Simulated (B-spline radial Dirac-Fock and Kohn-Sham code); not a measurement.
# Core and valence levels of Ru³⁺

System: ruthenium as Ru³⁺ in the configuration 1s2 2s2 2p6 3s2 3p6 3d10 4s2 4p6 4d5, inside a Watson sphere of charge -3 and radius 2.7 Å (a model of the Madelung potential; inside it an electron's potential energy is raised by 16.0 eV); nuclear rms radius 4.4809 fm (A = 102).

These are calculated numbers from a radial finite-basis atomic code; the model is multi-electron Dirac-Fock with separately optimised hole states, Breit and Lamb-shift corrections added in first order. The model has no electron correlation. Energies are counted from the vacuum level.

All terms are in eV, carry their sign (relaxation lowers the binding energy) and add up to the binding energy; ⟨r⟩ is the mean radius of the orbital in the initial state.

| subshell | −ε (Koopmans) | relaxation | Gaunt | retardation | QED | binding energy | ⟨r⟩ (bohr) |
| --- | --- | --- | --- | --- | --- | --- | --- |
| 1s | 22270.7 | -58.56 | -45.61 | 3.45 | -21.11 | 22148.9 | 0.033 |
| 2s | 3298.6 | -29.79 | -3.83 | 0.19 | -2.50 | 3262.6 | 0.145 |
| 2p1/2 | 3039.2 | -32.82 | -6.98 | 0.77 | 0.23 | 3000.4 | 0.124 |
| 2p3/2 | 2907.5 | -31.98 | -4.99 | 0.88 | -0.04 | 2871.4 | 0.128 |
| 3s | 631.8 | -10.74 | -0.47 | 0.01 | -0.47 | 620.1 | 0.400 |
| 3p1/2 | 529.7 | -11.03 | -0.95 | 0.10 | 0.04 | 517.9 | 0.394 |
| 3p3/2 | 506.6 | -10.70 | -0.61 | 0.12 | 0.00 | 495.4 | 0.404 |
| 3d3/2 | 327.3 | -11.85 | -0.20 | 0.00 | 0.05 | 315.3 | 0.381 |
| 3d5/2 | 322.9 | -11.69 | -0.05 | 0.00 | 0.03 | 311.2 | 0.384 |
| 4s | 112.8 | -2.34 | -0.07 | 0.00 | -0.08 | 110.3 | 1.017 |
| 4p1/2 | 79.30 | -2.05 | -0.12 | 0.01 | 0.01 | 77.15 | 1.096 |
| 4p3/2 | 75.64 | -1.93 | -0.07 | 0.02 | 0.00 | 73.65 | 1.122 |
| 4d | 28.07 | -1.10 | 0.01 | 0.00 | 0.00 | 26.98 | 1.439 |

For the deepest level, K (1s), the Breit terms make up -0.190 % of the binding energy, QED -0.095 % and orbital relaxation -0.264 %.
